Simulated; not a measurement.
Consider the redistribution: `B[SiH]1BS1` + `CNC[TeH]` → `BNC[TeH]` + `C[SiH]1BS1`.

Calculated with an electronic-structure code (gas phase, PBE0-D4/def2-TZVP geometries, no zero-point term in ΔE). CCSD(T)/CBS adds triple-zeta CCSD(T) − MP2 to the extrapolated MP2 energy (def2 sets, frozen cores). DFT in def2-TZVPP. Elements past krypton have def2 core potentials. For Te outer-core shells are correlated without core-valence functions, which leaves a few kJ/mol of doubt a bond. Each species was taken in one conformer, which may not be the lowest.

```json
{"level": "PBE-D4", "ΔE (eV)": "-2.34"}
{"level": "PBE0-D4", "ΔE (eV)": "-2.39"}
{"level": "ωB97M-V", "ΔE (eV)": "-2.49"}
{"level": "PBE0", "ΔE (eV)": "-2.38"}
{"level": "CCSD/def2-TZVPP", "ΔE (eV)": "-2.41"}
{"level": "SCS-MP2/def2-QZVPP", "ΔE (eV)": "-2.48"}
{"level": "HF/CBS(def2)", "ΔE (eV)": "-2.40"}
{"level": "MP2/CBS(def2)", "ΔE (eV)": "-2.54"}
```

Question: What does CCSD(T)/CBS give? (Estimate.)

Answer: the program gave: -2.43 eV. The listed levels differ from it by 0.09, 0.04, -0.06, 0.05, 0.02, -0.05, 0.03, -0.11 eV.

Largest T1 diagnostic among the species: 0.020.

From PBE to PBE0 (25 % exact exchange), in def2-TZVPP and without D4, ΔE moves by −0.05 eV.

CCSD(T)/CBS has its own doubt, a few kJ/mol and more with outer-core shells, so smaller differences from it don't rank the levels.

Wall times of runs on species here (8 to 11 atoms): PBE-D4/def2-TZVPP single point (4 runs), 2.3 to 3.2 s each; PBE0-D4/def2-TZVP vibrational analysis (3 runs), 93 s to 2.3 min each. They ran on 2 to 4 threads of Arm Neoverse V1 or Arm Neoverse V2 (where recorded). Some hosts were shared, so the times are rough. The program was a development build.
